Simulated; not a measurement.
Trial structure: [AlH2]+ (intended: SMILES [AlH2+]), bond Al1-H3 stretched by 0.5 A.

```xyz
3

Al     0.0304    -0.1630     0.0103
H      0.3077    -1.6612     0.1034
H     -0.3382     1.8241    -0.1137
```
Charge +1, spin multiplicity 1.

The numbers are results of PBE/def2-TZVP, restricted as run, not measurements.

After 6 energy evaluations the energy has fallen by 20.0 kcal/mol and the intended bonds are there. Against the start: Newly counted as bonds: Al1–H3 (2.02 → 1.57 Å). The end point (D∞h): minimum.

Final geometry:
```xyz
3

Al    -0.0001     0.0000     0.0000
H      0.2848    -1.5370     0.0957
H     -0.2848     1.5369    -0.0957
```

Bonds are judged by distance (1.2 times the sum of covalent radii, 1.32 for bridging hydrogen, 1.5 where pieces are held stiffly; atoms across a flat four-ring of two O, N, S or halogen bridges, and doubly bridged s-block atoms, are not joined).
